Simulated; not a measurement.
System: AlCl (charge 0, singlet). SMILES: [Al][Cl]
Geometry: optimised at B3LYP-D3(BJ)/def2-TZVP.

Property: vertical triplet-singlet gap (E(triplet) - E(singlet); each state is the SCF solution reached for its spin), in eV. Frozen core in correlated methods unless marked; unrestricted references for open shells; no spin-orbit coupling. No relativistic terms. Basis-set limits of correlation are two-point, X^-3; Hartree-Fock from the larger set.

```csv
level,program,vertical triplet-singlet gap (eV)
HF/aug-cc-pV(D+d)Z,unnamed code,2.14
HF/def2-QZVPPD,unnamed code,2.10
B3LYP/def2-TZVPD,unnamed code,3.04
"RI-MP2/CBS(def2-TZVPPD,def2-QZVPPD)",unnamed code,2.85
```

Task: Estimate the value at CCSD(T)/CBS(aug-cc-pV(T+d)Z,aug-cc-pV(Q+d)Z) as computed with an electronic-structure code.

Result: 2.98 eV, so RI-MP2/CBS(def2-TZVPPD,def2-QZVPPD) differs from it by -0.13 eV.
